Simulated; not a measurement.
Ac2+, 87 electrons, occupied as [Rn] 7s1.

Method: scalar-relativistic Kohn-Sham, LDA (Slater exchange, VWN5 correlation), spin-polarised, spherical densities, finite nucleus; open shells are filled with parallel spins first (spin-orbit coupling, left out, can overturn this in heavy ions); Fermi nuclear charge, rms radius 5.6697 fm; computed with a radial shooting solver on a logarithmic mesh with Libxc functionals.

Energy parts (hartree):
total: -25677.8603
kinetic: 29765.8186
electron-nucleus: -64600.6300
Hartree: 9588.2901
exchange-correlation: -431.3390

Orbitals (lengths in bohr, moments of r in powers of bohr):
orbital,occ.,eigenvalue (hartree),<1/r>
1s up,1,-3929.375,115.6
1s down,1,-3929.374,115.6
2s up,1,-725.9694,27.23
2s down,1,-725.9692,27.23
2p up,3,-610.3752,23.15
2p down,3,-610.3750,23.15
3s up,1,-181.4280,10.06
3s down,1,-181.4278,10.06
3p up,3,-149.0393,8.905
3p down,3,-149.0390,8.905
3d up,5,-119.3497,8.295
3d down,5,-119.3495,8.295
4s up,1,-45.43948,4.379
4s down,1,-45.43915,4.379
4p up,3,-34.83739,3.883
4p down,3,-34.83703,3.883
4d up,5,-23.64340,3.506
4d down,5,-23.64301,3.506
4f up,7,-11.59142,3.154
4f down,7,-11.59101,3.154
5s up,1,-10.17329,1.946
5s down,1,-10.17252,1.946
5p up,3,-6.96047,1.682
5p down,3,-6.95950,1.682
5d up,5,-3.47107,1.373
5d down,5,-3.46966,1.373
6s up,1,-2.01597,0.8236
6s down,1,-2.01305,0.8244
6p up,3,-1.25309,0.6616
6p down,3,-1.24715,0.6648
6d up,0,-0.54237,0.4327
6d down,0,-0.52398,0.4397
7s up,1,-0.56026,0.3447
7s down,0,-0.53443,0.3445
7p up,0,-0.39078,0.2795
7p down,0,-0.36889,0.2721

The highest occupied level is 7s up at -15.245 eV. Summed over all electrons, <r^2> = 67.54 bohr^2, which gives a Langevin (diamagnetic) susceptibility term of -53.5 x 10^-6 cm^3/mol. Spin moment in Bohr magnetons: 1. The electron density at the nucleus is 5.286e+06 e/bohr^3 (large components only). The spin density at the nucleus is 172.6 e/bohr^3 (1s 0.5, 2s 0.1, 3s 0.0, 4s 0.0, 5s -0.2, 6s -1.8, 7s 174.0).

Cost: the run behind this took 0.39 s of wall time on one thread (processor not recorded).
